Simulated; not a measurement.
All-electron atom: Th- in [Rn] 6d3 7s2.

All-electron calculation, scalar-relativistic Kohn-Sham, PBEsol, spin-polarised, spherical densities, finite nucleus; open shells are filled with parallel spins first (spin-orbit coupling, left out, can overturn this in heavy ions); Fermi nuclear charge, rms radius 5.7848 fm; hard spherical wall at 15 bohr. Program: a radial shooting solver on a logarithmic mesh with Libxc functionals.

Energy parts (hartree):
part                       energy
total                 -26426.9662
kinetic                30766.0681
electron-nucleus      -66637.9369
Hartree                 9891.8504
exchange-correlation    -446.9478

Orbitals (lengths in bohr, moments of r in powers of bohr; <r^-3> diverges for s and p1/2):
| orbital | occ. | eigenvalue (hartree) | <r^-3> |
|---|---|---|---|
| 1s up | 1 | -4037.597 | - |
| 1s down | 1 | -4037.597 | - |
| 2s up | 1 | -748.6511 | - |
| 2s down | 1 | -748.6499 | - |
| 2p up | 3 | -627.0353 | 43260 |
| 2p down | 3 | -627.0343 | 43260 |
| 3s up | 1 | -187.4851 | - |
| 3s down | 1 | -187.4846 | - |
| 3p up | 3 | -153.5084 | 10400 |
| 3p down | 3 | -153.5078 | 10400 |
| 3d up | 5 | -122.9010 | 1179 |
| 3d down | 5 | -122.9001 | 1179 |
| 4s up | 1 | -46.96254 | - |
| 4s down | 1 | -46.96153 | - |
| 4p up | 3 | -35.84579 | 2701 |
| 4p down | 3 | -35.84482 | 2701 |
| 4d up | 5 | -24.28097 | 277.6 |
| 4d down | 5 | -24.27982 | 277.6 |
| 4f up | 7 | -11.89615 | 61.17 |
| 4f down | 7 | -11.89489 | 61.17 |
| 5s up | 1 | -10.18346 | - |
| 5s down | 1 | -10.17992 | - |
| 5p up | 3 | -6.79037 | 619.6 |
| 5p down | 3 | -6.78709 | 619.5 |
| 5d up | 5 | -3.12886 | 51.05 |
| 5d down | 5 | -3.12580 | 51.06 |
| 6s up | 1 | -1.48129 | - |
| 6s down | 1 | -1.46613 | - |
| 6p up | 3 | -0.66288 | 100.9 |
| 6p down | 3 | -0.63380 | 104.2 |
| 6d up | 3 | 0.05373 | 3.164 |
| 6d down | 0 | 0.09270 | 2.574 |
| 7s up | 1 | -0.00870 | - |
| 7s down | 1 | 0.02525 | - |
| 7p up | 0 | 0.07932 | 3.956 |
| 7p down | 0 | 0.09263 | 2.398 |
| 7d up | 0 | 0.13487 | 0.4983 |
| 7d down | 0 | 0.14448 | 0.9431 |

The highest occupied level is 6d up at 1.462 eV. The pressure on the wall is 0.00457 GPa. The density falls to 0.001 e/bohr^3 at r = 5.89 bohr. The electron density at the nucleus is 5.72e+06 e/bohr^3 (large components only). Spin moment in Bohr magnetons: 3. The spin density at the nucleus is 5.10 e/bohr^3 (1s 0.04, 2s -0.58, 3s -0.03, 4s 0.43, 5s -0.13, 6s -17.91, 7s 23.28). Summed over all electrons, <r^2> = 147.5 bohr^2, which gives a Langevin (diamagnetic) susceptibility term of -117 x 10^-6 cm^3/mol.

Run on one thread of a shared host, so times are rough (Arm Neoverse N1): 0.46 s of CPU time, 0.46 s wall, 16 iterations on 2066 mesh points.
